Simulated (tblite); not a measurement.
H3Si, charge +1, singlet, at a GFN2-xTB geometry (a state made from the parent by changing its charge); IPEA1-xTB (tblite).

tblite was given this input:
```
$ tblite run mol.xyz --method ipea1 --charge 1 --spin 0 --json tblite.json --no-restart

# file mol.xyz
4

Si     0.00000000    -0.00000000    -0.00000000
H     -0.00225122     1.46487536    -0.01035909
H      1.26905148    -0.73079251    -0.03772063
H     -1.26680026    -0.73408285     0.04807972
```

Output, abridged:

```
xTB calculator
 | screened Coulomb repulsion
 | Coulomb electrostatics
 |  * isotropic Klopman-Ohno-Mataga-Nishimoto electrostatics
 |  * onsite third-order electrostatics
 | DFT-D3(BJ) dispersion correction

halogen bonding energy    0.0000000000000E+00 Eh
repulsion energy          3.3836397241735E-02 Eh
dispersion energy        -5.2291256723332E-04 Eh
number of electrons       6.0000000000000E+00 e
integral cutoff           4.0000000000000E+01 bohr

------------------------------------------------------------
  cycle        total energy    energy error   density error
------------------------------------------------------------
      1     -2.929428321620  -2.9627418E+00   3.8165221E-01
      2     -3.048103109913  -1.1867479E-01   1.0189907E-01
      3     -3.048808526600  -7.0541669E-04   5.4571484E-02
      4     -3.048889003232  -8.0476632E-05   7.6834230E-03
      5     -3.048866826674   2.2176558E-05   5.7564126E-03
      6     -3.048901497068  -3.4670394E-05   3.1739381E-04
      7     -3.048901580424  -8.3356219E-08   2.1394320E-06
------------------------------------------------------------

electronic energy        -3.0822150650986E+00 Eh
total energy             -3.0489015804241E+00 Eh

Post processing:
 | Mayer-Wiberg bond orders

[Info] JSON dump of results written to 'tblite.json'
```
